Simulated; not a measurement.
Reactions of C3H8F3HfN (`CC[N](C)[Hf]([F])([F])[F]`).

Computed with an electronic-structure code on PBE0-D4/def2-TZVP structures; ΔE is electronic, products minus reactants. CCSD(T)/CBS adds triple-zeta CCSD(T) − MP2 to the extrapolated MP2 energy (def2 sets, frozen cores). This one scheme is used for every species. Functionals use def2-TZVPP. Elements past krypton have def2 core potentials. For Hf, I, Se, Te outer-core shells are correlated without core-valence functions, which leaves a few kJ/mol of doubt a bond. Scalar relativity is left out up to krypton. Each species was taken in one conformer, which may not be the lowest. Close contacts that the SMILES don't draw, and that count in the energies: H···Hf 2.73 Å in `CC[N](C)[Hf]([F])([F])[N](C)CC`; O···B 1.66 Å in `BC(O)O`; O···B 1.65 Å in `BC(O)OC`.

```tsv
reaction	r2SCAN-D4 (kJ/mol)	PBE-D4 (kJ/mol)	PBE0-D4 (kJ/mol)	MP2/CBS(def2) (kJ/mol)	CCSD(T)/CBS(def2) (kJ/mol)
`CC[N](C)[Hf]([F])([F])[F]` + aluminium trichloride → `[F][Hf]([F])([F])[Cl]` + `CC[N](C)[Al]([Cl])[Cl]`	-31	-29	-30	-25	-27
`CC[N](C)[Hf]([F])([F])[F]` + `CC[N](C)[Hf]([OH])([OH])[N](C)CC` → `CC[N](C)[Hf]([F])([F])[N](C)CC` + `CC[N](C)[Hf]([OH])([OH])[F]`	-20	-16	-17	-18	-18
`CC[N](C)[Hf]([F])([F])[F]` + HI → `[F][Hf]([F])([F])[I]` + ethylmethylamine	-82	-76	-83	-82	-78
`CC[N](C)[Hf]([F])([F])[F]` + H₂Se → `[F][Hf]([F])([F])[SeH]` + ethylmethylamine	-31	-29	-33	-27	-28
`CC[N](C)[Hf]([F])([F])[F]` + `[AlH2][SH]` → `[F][Hf]([F])([F])[SH]` + `CC[N](C)[AlH2]`	5	6	7	11	10
`CC[N](C)[Hf]([F])([F])[F]` + `OCS` → `CSCO` + `C[N](C)[Hf]([F])([F])[F]`	-10	-12	-9	-7	-5
`CC[N](C)[Hf]([F])([F])[F]` + `OB(O)[TeH]` → `CC[Te]B(O)O` + `C[NH][Hf]([F])([F])[F]`	-25	-27	-26	-37	-33
`CC[N](C)[Hf]([F])([F])[F]` + `C[SeH]` → `CC[Se]C` + `C[NH][Hf]([F])([F])[F]`	-19	-19	-19	-25	-21
`CC[N](C)[Hf]([F])([F])[F]` + `BC(O)O` → `BC(O)OC` + `C[N](C)[Hf]([F])([F])[F]`	41	41	44	50	46
`CC[N](C)[Hf]([F])([F])[F]` → `C[NH][Hf]([F])([F])[F]` + ethylene	98	98	106	101	89
```

Largest T1 diagnostic: 0.016, for `[F][Hf]([F])([F])[SH]`.

Wall times of runs on species here (2 to 29 atoms): PBE-D4/def2-TZVPP single point (26 runs), 0.4 to 15 s each on 2 to 11 threads, plus one NVIDIA H100 GPU for 7 of the runs; PBE0-D4/def2-TZVP vibrational analysis (21 runs), 3.6 s to 3.4 min each on 2 to 4 threads, plus one NVIDIA H100 GPU for 2 of the runs. They ran on various AMD EPYC, Arm Neoverse and Intel Xeon processors (where recorded). Some hosts and some GPUs were shared, so the times are rough. The program was a development build.
